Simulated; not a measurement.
Results of a calculation; reference values are marked as such.
Species: Fr69+. Configuration: [Ar]. Level of theory: Dirac Kohn-Sham, LDA (Slater exchange, Perdew-Wang correlation), spin-unpolarised, spherical densities, point nucleus (a radial shooting solver on a logarithmic mesh with Libxc functionals).

Normalised radial functions P(r) = r R(r) (large component), r in bohr:

r           2p1/2
0.0007179  0.1073
0.0007966  0.1179
0.000891   0.1307
0.0009887  0.1440
0.001106   0.1602
0.001227   0.1770
0.001373   0.1974
0.001523   0.2188
0.00169    0.2428
0.00189    0.2722
0.002097   0.3031
0.002346   0.3408
0.002603   0.3807
0.002911   0.4294
0.00323    0.4809
0.003613   0.5439
0.004009   0.6104
0.004449   0.6855
0.004976   0.7772
0.005521   0.8736
0.006176   0.9906
0.006853   1.1128
0.007665   1.2600
0.008505   1.4123
0.009513   1.5936
0.01056    1.7784
0.01171    1.9786
0.0131     2.2106
0.01454    2.4392
0.01626    2.6962
0.01804    2.9405
0.02018    3.2031
0.02239    3.4390
0.02504    3.6744
0.02779    3.8650
0.03083    4.0177
0.03449    4.1269
0.03827    4.1655
0.0428     4.1289
0.0475     4.0159
0.05312    3.8067
0.05895    3.5347
0.06593    3.1688
0.07316    2.7771
0.08118    2.3557
0.0908     1.8945
0.1007     1.4840
0.1127     1.0848
0.125      0.7699
0.1399     0.5000
0.1552     0.3140
0.1736     0.1761
0.1926     0.0950
0.2137     0.0471
0.239      0.0199
0.2652     0.0080
0.2967     0.0026
0.3292     0.0008
0.3682     0.0002
0.4086     0.0000
0.457      0.0000
0.5071     0.0000

2p1/2: eigenvalue -23447 eV, 0 radial nodes, <r> = 0.0497 bohr, 90 % of the charge inside 0.0835 bohr.

Time and hardware: the run behind this took 0.09 s (wall time) on one thread (processor not recorded).
